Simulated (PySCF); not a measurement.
C2H12N2Si2, SMILES CN([SiH3])[Si@@H](C)N.

Geometry optimised at ωB97X-D3(BJ)/def2-SVP. The structure was generated by enumeration; whether it is a known compound was not checked. One conformer was computed; it need not be the lowest.

Two levels are set side by side: TDA-PBE/def2-SVPD (PySCF) and TDA-B3LYP/def2-SVPD (PySCF). Vertical, same geometry. The lowest singlet is HOMO→LUMO 100 % with PBE and HOMO→LUMO 92 % with the other functional; states are paired by order. Differences are taken from unrounded values.

```json
[
 {"quantity": "lowest singlet excitation (eV)", "TDA-B3LYP": "5.71", "TDA-PBE": "5.05", "TDA-PBE minus TDA-B3LYP": "-0.66"},
 {"quantity": "lowest triplet excitation (TDA) (eV)", "TDA-B3LYP": "5.61", "TDA-PBE": "4.99", "TDA-PBE minus TDA-B3LYP": "-0.62"}
]
```

A lower first singlet is the usual sign of a functional without exact exchange. Differences between two approximate levels are no errors against the true value.

Rough cost on one machine, each run with all the roots and properties that it gave: TDA-B3LYP against TDA-PBE within a factor of 2.
